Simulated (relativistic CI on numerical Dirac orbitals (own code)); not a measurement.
**Slater and spin-orbit integrals, Mc XLIX**

Method of calculation: Dirac-Coulomb-Breit CI, separate exchange-only KLI orbitals for each configuration, model QED (radiative potential, 1s self-energy scaled to tabulated hydrogen-like ionisation energies up to Z = 110 and extrapolated), unscaled Slater integrals (own radial code, finite nucleus).

Slater integrals F^k, G^k are unscaled and averaged over j, outside the closed core [Kr] 4d10; ζ comes from projecting the Hamiltonian with its Breit term on Σ l·s of the shell.

- 4f14.5s2.5p5: ζ(5p) = 1.7048e+06 cm⁻¹; <r>(5p) = 0.4475, <r^2>(5p) = 0.2254 (bohr units).
- 4f14.5s2.5p4.5d: F^2(5p,5p) = 228650, ζ(5p) = 1.7067e+06, F^2(5p,5d) = 217760, G^1(5p,5d) = 264290, G^3(5p,5d) = 169690, ζ(5d) = 164250 cm⁻¹; <r>(5p) = 0.4474, <r^2>(5p) = 0.2253, <r>(5d) = 0.4817, <r^2>(5d) = 0.2616 (bohr units).
- 4f14.5s2.5p4.5f: F^2(5p,5p) = 228610, ζ(5p) = 1.7082e+06, F^2(5p,5f) = 212030, G^2(5p,5f) = 195580, G^4(5p,5f) = 138060, ζ(5f) = 32481 cm⁻¹; <r>(5p) = 0.4474, <r^2>(5p) = 0.2253, <r>(5f) = 0.493, <r^2>(5f) = 0.2761 (bohr units).

Averages of the first 10 configurations, taken without configuration mixing, which lowers the lowest level and can move excited configurations by several eV; other configurations of the list can lie among them:

```tsv
Configuration	Parity	States	Average energy above the lowest level (eV)
4f14.5s2.5p5	odd	6	106.3
4f14.5s2.5p4.5d	even	150	423.4
4f14.5s.5p6	even	2	448.9
4f14.5s2.5p4.5f	odd	210	678.3
4f14.5s.5p5.5d	odd	120	762.0
4f14.5s2.5p4.5g	even	270	904.3
4f14.5s.5p5.5f	even	168	1017.5
4f14.5s2.5p3.5d.5f	even	2800	996.4
4f14.5s.5p5.5g	odd	216	1243.4
4f14.5s2.5p4.6s	even	30	785.1
```

The run behind this took 1.6 s of wall time on one thread of Arm Neoverse N1. The host was shared with other jobs.
